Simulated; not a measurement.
# Nudged elastic band run: CH₃BClFO

input.yaml

```yaml
crystal:
  periodic: [false, false, false]
  atoms:
    - { symbol: B, position_ang: [-0.346809, 1.331946, 0.178137] }
    - { symbol: O, position_ang: [0.552702, 0.32676, 0.357887] }
    - { symbol: C, position_ang: [0.262071, -0.958682, -0.036687] }
    - { symbol: F, position_ang: [0.51806, -1.779977, 0.992839] }
    - { symbol: Cl, position_ang: [1.308059, -1.413224, -1.410653] }
    - { symbol: H, position_ang: [-1.41868, 1.092217, -0.327] }
    - { symbol: H, position_ang: [-0.0012, 2.420413, 0.55189] }
    - { symbol: H, position_ang: [-0.782104, -1.076453, -0.362214] }
basis:
  gaussian: { orbitals: cc-pVDZ }
hamiltonian:
  xc: pbe0
neb:
  order_check: false
  images: 9
  f_tol: 0.05
  max_iterations: 28
  final_atoms:
    - { symbol: B, position_ang: [-0.34706245, 1.3324156, 0.17771123] }
    - { symbol: O, position_ang: [0.55626284, 0.32898304, 0.34850745] }
    - { symbol: C, position_ang: [0.26285772, -0.95841306, -0.03780501] }
    - { symbol: F, position_ang: [0.52047225, -1.77420278, 0.99574489] }
    - { symbol: Cl, position_ang: [1.30412945, -1.42197644, -1.4120237] }
    - { symbol: H, position_ang: [0.00320251, 2.42231701, 0.5433366] }
    - { symbol: H, position_ang: [-1.42538361, 1.09062552, -0.31212782] }
    - { symbol: H, position_ang: [-0.78237971, -1.07674889, -0.35914464] }
  initial_path:
    images:
      - { positions_ang: [[-0.346809, 1.331946, 0.178137], [0.552702, 0.32676, 0.357887], [0.262071, -0.958682, -0.036687], [0.51806, -1.779977, 0.992839], [1.308059, -1.413224, -1.410653], [-1.41868, 1.092217, -0.327], [-0.0012, 2.420413, 0.55189], [-0.782104, -1.076453, -0.362214]] }
      - { positions_ang: [[-0.35121887, 1.31683729, 0.17924107], [0.49956073, 0.29932786, 0.45438487], [0.24669555, -0.96005925, -0.02349919], [0.53028405, -1.83433238, 0.95762506], [1.33360741, -1.31303372, -1.38604849], [-1.21499581, 1.352175, -0.12605478], [-0.17458242, 2.16762411, 0.25994969], [-0.77725164, -1.0855389, -0.37139923]] }
      - { positions_ang: [[-0.35562874, 1.30172857, 0.18034515], [0.44641947, 0.27189571, 0.55088274], [0.2313201, -0.96143651, -0.01031137], [0.5425081, -1.88868776, 0.92241111], [1.35915581, -1.21284345, -1.36144399], [-1.01131162, 1.612133, 0.07489045], [-0.34796485, 1.91483522, -0.03199062], [-0.77239928, -1.09462479, -0.38058446]] }
      - { positions_ang: [[-0.36003862, 1.28661986, 0.18144922], [0.3932782, 0.24446357, 0.64738061], [0.21594465, -0.96281376, 0.00287644], [0.55473216, -1.94304314, 0.88719717], [1.38470422, -1.11265317, -1.33683948], [-0.80762743, 1.87209101, 0.27583567], [-0.52134727, 1.66204633, -0.32393093], [-0.76754691, -1.10371069, -0.38976969]] }
      - { positions_ang: [[-0.36444849, 1.27151115, 0.18255329], [0.34013694, 0.21703143, 0.74387848], [0.2005692, -0.96419102, 0.01606425], [0.56695621, -1.99739852, 0.85198322], [1.41025263, -1.0124629, -1.31223498], [-0.60394324, 2.13204901, 0.47678089], [-0.69472969, 1.40925743, -0.61587124], [-0.76269455, -1.11279659, -0.39895492]] }
      - { positions_ang: [[-0.36885836, 1.25640244, 0.18365736], [0.28699567, 0.18959928, 0.84037634], [0.18519374, -0.96556827, 0.02925206], [0.57918026, -2.0517539, 0.81676928], [1.43580103, -0.91227262, -1.28763047], [-0.40025905, 2.39200701, 0.67772612], [-0.86811212, 1.15646854, -0.90781155], [-0.75784219, -1.12188249, -0.40814015]] }
      - { positions_ang: [[-0.36449918, 1.27160507, 0.18246814], [0.34084911, 0.21747603, 0.74200257], [0.20072654, -0.96413723, 0.01584065], [0.56743866, -1.99624367, 0.8525644], [1.40946672, -1.01421338, -1.31250912], [-0.31956673, 2.39806901, 0.65084821], [-0.97956641, 1.14329994, -0.78867481], [-0.76274969, -1.11285577, -0.39834105]] }
      - { positions_ang: [[-0.36014, 1.2868077, 0.18127891], [0.39470254, 0.24535279, 0.64362879], [0.21625934, -0.96270618, 0.00242924], [0.55569706, -1.94073345, 0.88835953], [1.3831324, -1.11615415, -1.33738776], [-0.23887442, 2.40413101, 0.62397031], [-1.09102071, 1.13013133, -0.66953806], [-0.7676572, -1.10382905, -0.38854194]] }
      - { positions_ang: [[-0.35578081, 1.30201033, 0.18008968], [0.44855597, 0.27322954, 0.54525501], [0.23179213, -0.96127514, -0.01098218], [0.54395545, -1.88522323, 0.92415465], [1.35679808, -1.21809491, -1.36226641], [-0.15818211, 2.41019301, 0.5970924], [-1.20247501, 1.11696273, -0.55040131], [-0.7725647, -1.09480233, -0.37874284]] }
      - { positions_ang: [[-0.35142163, 1.31721297, 0.17890045], [0.50240941, 0.30110629, 0.44688123], [0.24732493, -0.9598441, -0.02439359], [0.53221385, -1.82971301, 0.95994977], [1.33046376, -1.32003568, -1.38714506], [-0.0774898, 2.41625501, 0.5702145], [-1.31392931, 1.10379412, -0.43126457], [-0.77747221, -1.08577561, -0.36894374]] }
      - { positions_ang: [[-0.34706245, 1.3324156, 0.17771123], [0.55626284, 0.32898304, 0.34850745], [0.26285772, -0.95841306, -0.03780501], [0.52047225, -1.77420278, 0.99574489], [1.30412945, -1.42197644, -1.4120237], [0.00320251, 2.42231701, 0.5433366], [-1.42538361, 1.09062552, -0.31212782], [-0.78237971, -1.07674889, -0.35914464]] }
```

Command:

```bash
$ dft run input.yaml --threads 1 --pin off --max-ram 2048MiB --backend cpu --events-out ev --progress --plain --runs-dir out
```

Output, in part (warnings, iteration lines, the closing report on the highest movable image, with atoms numbered from 0):

```
NEB end point (image 0): max|allowed force component| = 8.347e-3 eV/Å (the criterion of neb.relax_end_points is 1.000e-2)
NEB end point (image 10): max|allowed force component| = 3.145e-3 eV/Å (the criterion of neb.relax_end_points is 1.000e-2)
NEB iter   1: max|band force component| = 7.702e1 eV/Å  barrier→ = 22.1216 eV  barrier← = 22.1216 eV  Δτ_max = 0.2000 Å  (283 SCF iters)
NEB iter   2: max|band force component| = 3.669e1 eV/Å  barrier→ = 12.5214 eV  barrier← = 12.5214 eV  Δτ_max = 0.1970 Å  (277 SCF iters)
NEB iter   3: max|band force component| = 1.258e1 eV/Å  barrier→ = 5.4262 eV  barrier← = 5.4262 eV  Δτ_max = 0.1958 Å  (270 SCF iters)
NEB iter   4: max|band force component| = 6.606e0 eV/Å  barrier→ = 3.0139 eV  barrier← = 3.0139 eV  Δτ_max = 0.1966 Å  (264 SCF iters)
NEB iter   5: max|band force component| = 3.122e0 eV/Å  barrier→ = 1.4745 eV  barrier← = 1.4745 eV  Δτ_max = 0.1968 Å  (264 SCF iters)
NEB iter   6: max|band force component| = 1.412e0 eV/Å  barrier→ = 0.7286 eV  barrier← = 0.7286 eV  Δτ_max = 0.1954 Å  (264 SCF iters)
NEB iter   7: max|band force component| = 1.941e0 eV/Å  barrier→ = 0.8435 eV  barrier← = 0.8435 eV  Δτ_max = 0.1049 Å  (264 SCF iters)
NEB iter   8: max|band force component| = 9.534e-1 eV/Å  barrier→ = 0.6073 eV  barrier← = 0.6073 eV  Δτ_max = 0.1137 Å  (270 SCF iters)
NEB iter   9: max|band force component| = 5.793e-1 eV/Å  barrier→ = 0.5934 eV  barrier← = 0.5934 eV  Δτ_max = 0.2000 Å  (271 SCF iters)
NEB iter  10: max|band force component| = 3.101e0 eV/Å  barrier→ = 0.9423 eV  barrier← = 0.9423 eV  Δτ_max = 0.0993 Å  (239 SCF iters)
NEB iter  11: max|band force component| = 1.030e0 eV/Å  barrier→ = 0.6233 eV  barrier← = 0.6233 eV  Δτ_max = 0.1990 Å  (262 SCF iters)
NEB iter  12: max|band force component| = 1.953e-1 eV/Å  barrier→ = 0.5814 eV  barrier← = 0.5814 eV  CI = image 3  Δτ_max = 0.0583 Å  (273 SCF iters)
NEB iter  13: max|band force component| = 1.254e-1 eV/Å  barrier→ = 0.5792 eV  barrier← = 0.5792 eV  CI = image 3  Δτ_max = 0.0260 Å  (240 SCF iters)
NEB iter  14: max|band force component| = 7.446e-2 eV/Å  barrier→ = 0.5775 eV  barrier← = 0.5775 eV  CI = image 3  Δτ_max = 0.0288 Å  (237 SCF iters)
NEB iter  15: max|band force component| = 4.602e-2 eV/Å  barrier→ = 0.5765 eV  barrier← = 0.5765 eV  CI = image 3  Δτ_max = 0.0000 Å  (493 SCF iters)
Total energy: -19037.97951717 eV, -699.6328428500 hartree
Atom 0 at    -0.347820     1.393572     0.143147 Å, force     0.006820     0.008689     0.012711 eV/Å
Atom 1 at     0.201901     0.198619     0.549046 Å, force    -0.006942    -0.014937    -0.040684 eV/Å
Atom 2 at     0.208931    -1.044988     0.034980 Å, force    -0.000087     0.025542     0.026931 eV/Å
Atom 3 at     0.738286    -1.873690     0.944933 Å, force     0.005077     0.005507    -0.001674 eV/Å
Atom 4 at     1.221927    -1.136334    -1.469595 Å, force    -0.004193    -0.000903    -0.002809 eV/Å
Atom 5 at    -1.477663     1.651441     0.491916 Å, force     0.002754    -0.004205    -0.011052 eV/Å
Atom 6 at     0.335704     2.159738    -0.493098 Å, force    -0.003380    -0.020653     0.017410 eV/Å
Atom 7 at    -0.789166    -1.405358    -0.257130 Å, force    -0.000050     0.000960    -0.000831 eV/Å
Dipole moment:    -0.373243     0.130572     0.007367 e Å
```

The forces met the threshold. A vibrational analysis at the climbing image gives one clearly imaginary mode, 426i cm⁻¹: a first-order saddle point.

Final band (atoms are numbered from 1 in the order of the input):

```csv
image,path coordinate (Å),energy (eV),dihedral H6–B1–O2–C3 (°)
0,0.00,0.00,0
1,0.51,0.11,22
2,1.03,0.39,51
3,1.54,0.58,89
4,2.06,0.39,129
5,2.59,0.12,164
6,3.11,0.07,176
7,3.63,0.05,176
8,4.16,0.03,179
9,4.68,0.01,-179
10,5.20,0.00,-180
```

Run time: 11 min on 1 thread of Intel(R) Xeon(R) Platinum 8488C (Sapphire Rapids), with other jobs on the host, peak memory 0.2 GiB.
